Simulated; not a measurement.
Species: Sg5+. Configuration: [Rn] 5f14 6d1 (the NIST ground configuration).

Method: scalar-relativistic Kohn-Sham, Slater X-alpha with alpha = 0.984, spin-polarised, spherical densities, point nucleus; open shells are filled with parallel spins first (spin-orbit coupling, left out, can overturn this in heavy ions); computed with a radial shooting solver on a logarithmic mesh with Libxc functionals.

Energy parts (eV):
| part | energy |
|---|---|
| total | -1109684.99 |
| kinetic | 1420741.57 |
| electron-nucleus | -2904392.43 |
| Hartree | 397545.23 |
| exchange | -23579.37 |

Orbitals (lengths in bohr, moments of r in powers of bohr; <r^-3> diverges for s and p1/2):
1s down: occ. 1; eigenvalue (eV) -167128.8; <r> 0.01080; <r^4> 8.617e-08
1s up: occ. 1; eigenvalue (eV) -167128.8; <r> 0.01080; <r^4> 8.617e-08
2s up: occ. 1; eigenvalue (eV) -33278.40; <r> 0.04530; <r^4> 0.00001086
2s down: occ. 1; eigenvalue (eV) -33278.35; <r> 0.04530; <r^4> 0.00001086
2p up: occ. 3; eigenvalue (eV) -25849.95; <r^-3> 90130; <r> 0.04454; <r^4> 0.00001203
2p down: occ. 3; eigenvalue (eV) -25849.91; <r^-3> 90130; <r> 0.04454; <r^4> 0.00001203
3s up: occ. 1; eigenvalue (eV) -8844.116; <r> 0.1176; <r^4> 0.0003833
3s down: occ. 1; eigenvalue (eV) -8844.103; <r> 0.1176; <r^4> 0.0003833
3p up: occ. 3; eigenvalue (eV) -6844.770; <r^-3> 23230; <r> 0.1258; <r^4> 0.0005300
3p down: occ. 3; eigenvalue (eV) -6844.757; <r^-3> 23230; <r> 0.1258; <r^4> 0.0005300
3d up: occ. 5; eigenvalue (eV) -5513.757; <r^-3> 2205; <r> 0.1154; <r^4> 0.0004195
3d down: occ. 5; eigenvalue (eV) -5513.729; <r^-3> 2205; <r> 0.1154; <r^4> 0.0004195
4s up: occ. 1; eigenvalue (eV) -2496.630; <r> 0.2512; <r^4> 0.007225
4s down: occ. 1; eigenvalue (eV) -2496.595; <r> 0.2512; <r^4> 0.007225
4p up: occ. 3; eigenvalue (eV) -1847.332; <r^-3> 6605; <r> 0.2780; <r^4> 0.01112
4p down: occ. 3; eigenvalue (eV) -1847.297; <r^-3> 6605; <r> 0.2780; <r^4> 0.01112
4d up: occ. 5; eigenvalue (eV) -1338.555; <r^-3> 587.1; <r> 0.2866; <r^4> 0.01347
4d down: occ. 5; eigenvalue (eV) -1338.514; <r^-3> 587.1; <r> 0.2866; <r^4> 0.01347
4f up: occ. 7; eigenvalue (eV) -844.8751; <r^-3> 137.8; <r> 0.2736; <r^4> 0.01268
4f down: occ. 7; eigenvalue (eV) -844.8392; <r^-3> 137.8; <r> 0.2736; <r^4> 0.01268
5s up: occ. 1; eigenvalue (eV) -655.8894; <r> 0.5012; <r^4> 0.1096
5s down: occ. 1; eigenvalue (eV) -655.8151; <r> 0.5012; <r^4> 0.1096
5p up: occ. 3; eigenvalue (eV) -443.1181; <r^-3> 1807; <r> 0.5748; <r^4> 0.1941
5p down: occ. 3; eigenvalue (eV) -443.0509; <r^-3> 1807; <r> 0.5748; <r^4> 0.1940
5d up: occ. 5; eigenvalue (eV) -262.3122; <r^-3> 138.4; <r> 0.6542; <r^4> 0.3481
5d down: occ. 5; eigenvalue (eV) -262.2273; <r^-3> 138.5; <r> 0.6539; <r^4> 0.3471
6s up: occ. 1; eigenvalue (eV) -155.3001; <r> 1.056; <r^4> 2.160
6s down: occ. 1; eigenvalue (eV) -154.7010; <r> 1.052; <r^4> 2.127
6p up: occ. 3; eigenvalue (eV) -101.3766; <r^-3> 331.6; <r> 1.302; <r^4> 5.092
6p down: occ. 3; eigenvalue (eV) -100.2443; <r^-3> 337.7; <r> 1.294; <r^4> 4.966
5f up: occ. 7; eigenvalue (eV) -95.5399; <r^-3> 21.18; <r> 0.8296; <r^4> 1.139
5f down: occ. 7; eigenvalue (eV) -95.2619; <r^-3> 21.31; <r> 0.8261; <r^4> 1.109
6d up: occ. 1; eigenvalue (eV) -57.5086; <r^-3> 17.40; <r> 1.722; <r^4> 16.23
6d down: occ. 0; eigenvalue (eV) -55.7383; <r^-3> 17.91; <r> 1.710; <r^4> 15.89

The highest occupied level is 6d up at -57.509 eV. The density falls to 0.001 e/bohr^3 at r = 2.98 bohr.

Run time: the run behind this took 0.36 s (wall time) on one thread (processor not recorded).
